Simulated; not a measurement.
Species: neutral ytterbium. Configuration: [Kr] 4d10 4f14 5s1.5 5p6 6s2 5d0.5 (fractional occupations, a model configuration).

All-electron calculation, Dirac Kohn-Sham, HCTH/407, spin-unpolarised, spherical densities, finite nucleus; open shells fill j = l - 1/2 first; Fermi nuclear charge, rms radius 5.3108 fm. Program: a radial shooting solver on a logarithmic mesh with Libxc functionals.

Energy parts (eV):
total: -383181.84
kinetic: 425486.88
electron-nucleus: -951251.55
Hartree: 150835.43
exchange-correlation: -8252.59

Orbitals (lengths in bohr, moments of r in powers of bohr; r(max) is where P^2 peaks):
orbital  occ.  eigenvalue (eV)      <r^2>   <1/r>       <r^4>   r(max)
1s1/2       2        -61137.33  0.0005304   80.57   7.570e-07  0.01238
2s1/2       2        -10363.83   0.008154   19.46   0.0001157  0.07079
2p1/2       2        -9890.482   0.005858   19.44  0.00007033  0.05296
2p3/2       4        -8843.538   0.007069   16.69  0.00009799  0.05938
3s1/2       2        -2338.858    0.05358   7.136    0.004341   0.1997
3p1/2       2        -2129.161    0.04940   7.055    0.003867   0.1874
3p3/2       4        -1906.698    0.05614   6.349    0.004949   0.2007
3d3/2       4        -1548.766    0.04392   6.240    0.003428   0.1579
3d5/2       6        -1500.047    0.04578   6.069    0.003698   0.1616
4s1/2       2        -462.3215     0.2689   2.986      0.1054   0.4555
4p1/2       2        -377.2689     0.2796   2.877      0.1173   0.4566
4p3/2       4        -326.8681     0.3172   2.631      0.1510   0.4851
4d3/2       4        -186.6537     0.3551   2.410      0.2064   0.4856
4d5/2       6        -177.4583     0.3699   2.349      0.2243   0.4948
5s1/2     1.5         -57.3574      1.628   1.112       3.978    1.069
5p1/2       2         -34.1318      2.085  0.9768       6.889    1.164
5p3/2       4         -27.8458      2.456  0.8897       9.669    1.254
4f5/2       6          -6.8298     0.7800   1.770       2.113   0.4795
4f7/2       8          -5.4819     0.8312   1.737       2.560   0.4850
6s1/2       2          -4.2852      17.04  0.3282       481.4    3.195
6p1/2       0          -1.5688      34.60  0.2273        1982    4.266
5d3/2     0.5          -1.5545      13.06  0.4480       444.0    1.866
6p3/2       0          -1.3218      39.97  0.2088        2588    4.742
5d5/2       0          -1.2969      15.22  0.4186       598.5    1.950

The highest occupied level is 5d3/2 at -1.554 eV. The configuration is held as typed, so some empty levels lie below it. Summed over all electrons, <r^2> = 75.32 bohr^2, which gives a Langevin (diamagnetic) susceptibility term of -59.7 x 10^-6 cm^3/mol. The electron density at the nucleus is 1.025e+06 e/bohr^3.

The calculation behind this took 0.24 s on one thread (processor not recorded).
